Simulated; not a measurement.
The gradient vanishes at this geometry of CH4Si2.

```xyz
7

Si    -0.8595     0.9787    -0.3817
C     -0.1381    -0.7745     0.0098
Si     1.1471     0.6296     0.3631
H     -2.1679     1.3856     0.2442
H     -0.4106    -1.3423     0.9070
H     -0.0826    -1.4225    -0.8727
H      2.5116     0.5453    -0.2697
```
Charge 0, spin multiplicity 1.

Q: A frequency calculation with PBE-D3(BJ)/def2-TZVP, restricted follows. What does it show?

A: First-order saddle, 73i cm⁻¹. Modes (cm⁻¹): 73i, 288, 300, 522, 565, 634, 745, 768, 854, 857, 1366, 2090, 2090, 3007, 3074. The lowest imaginary mode moves mainly H7, H4. Stepping along it and relaxing lowers the energy by 55.0 kJ/mol: the point group is then C1 (minimum). The finite-difference Hessian keeps the D3 coordination weights fixed. Another start of this set ends 49.7 kJ/mol lower than that C1 minimum (bonds 1 C–H, 2 C–Si, 3 H–Si, 1 Si–Si, with one of the H on Si partly bridging to the other Si; Cs).
